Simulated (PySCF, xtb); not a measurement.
Zn(NH2)(SMe) (CH₅NSZn), SMILES [S]([Zn][NH2])C. Other conformers were not sampled.

Harmonic wavenumbers (cm⁻¹) from GFN2-xTB run with xtb at its own minimum, in rising order: 40, 62, 89, 123, 151, 272, 444, 605, 608, 714, 942, 954, 1316, 1447, 1456, 1526, 3030, 3037, 3044, 3419, 3437.

Q: What does PySCF 2.14.0 with PBE-D3(BJ)/def2-SVP give at its own minimum? (Estimate from the structure and the level; the computed values follow.)

A: 88, 99, 114, 144, 186, 366, 455, 660, 690, 739, 916, 935, 1283, 1406, 1406, 1490, 2976, 3078, 3082, 3422, 3512. Paired by order, the mean absolute difference is 41 cm⁻¹ and the zero-point energies are 38.2 and 38.7 kcal/mol.
